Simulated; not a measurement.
Results of a calculation; reference values are marked as such.
Problem. U40+, configuration [Kr] 4d10 4f6. Level of theory: Dirac Kohn-Sham, BLYP, spin-unpolarised, spherical densities, finite nucleus; open shells fill j = l - 1/2 first; Fermi nuclear charge, rms radius 5.8571 fm (a radial shooting solver on a logarithmic mesh with Libxc functionals).

Spin-orbit splittings of the eigenvalues, e(l+1/2) - e(l-1/2), with zeta = 2 splitting/(2l+1) and mean radii in bohr:

shell  occ.  splitting (eV)  zeta (eV)  <r> j=l-1/2  <r> j=l+1/2
2p        6            3829       2553      0.04575      0.05598
3p        6           890.0      593.3       0.1377       0.1558
3d       10           181.0      72.40       0.1343       0.1396
4p        6           258.5      172.3       0.3049       0.3356
4d       10               ?          ?       0.3263       0.3348
4f        6           14.64      4.183       0.3096       0.3133

Estimate the 4d splitting.

Solution. 50.48 eV (zeta = 20.19 eV).

Time and hardware: the run behind this took 0.1 s of wall time on one thread (processor not recorded).
